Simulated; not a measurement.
Results of a calculation; reference values are marked as such.
Neutral niobium, 41 electrons, occupied as [Ar] 3d10 4s2 4p5.5 4d4.5 5s1 (fractional occupations, a model configuration). Code: a radial shooting solver on a logarithmic mesh with Libxc functionals. Model: scalar-relativistic Kohn-Sham, LDA (Slater exchange, Perdew-Zunger correlation), spin-polarised, spherical densities, finite nucleus; open shells are filled with parallel spins first (spin-orbit coupling, left out, can overturn this in heavy ions); Fermi nuclear charge, rms radius 4.324 fm.

Unscreened Slater integrals over Kohn-Sham orbitals (eV). They are taken over the spin-up orbitals.

integral     value
F0(4d,4d)   11.857
F2(4d,4d)   5.6810
F4(4d,4d)   3.6264
F0(4d,5s)   8.1965
G2(4d,5s)   2.0859
F0(4d,4p)   14.318
F2(4d,4p)   6.4975
G1(4d,4p)   7.8276
G3(4d,4p)   4.7086
F0(4d,4s)   14.774
G2(4d,4s)   5.3607
F0(5s,5s)   6.9248
F0(5s,4p)   8.7999
G1(5s,4p)  0.56414
F0(5s,4s)   8.8901
G0(5s,4s)  0.35063
F0(4p,4p)   18.867
F2(4p,4p)   9.8717
F0(4p,4s)   19.906
G1(4p,4s)   13.422
F0(4s,4s)   21.155

Derived for the open shells (J is the average intra-shell exchange parameter used in DFT+U). 4p: J = F2/5 = 1.974 eV. 4d: Racah B = F2/49 - 5 F4/441 = 0.07482 eV, C = 35 F4/441 = 0.2878 eV, C/B = 3.85, F4/F2 = 0.638, J = (F2 + F4)/14 = 0.6648 eV.

Timing: the calculation behind this needed 0.17 s (wall time) on one thread (processor not recorded).
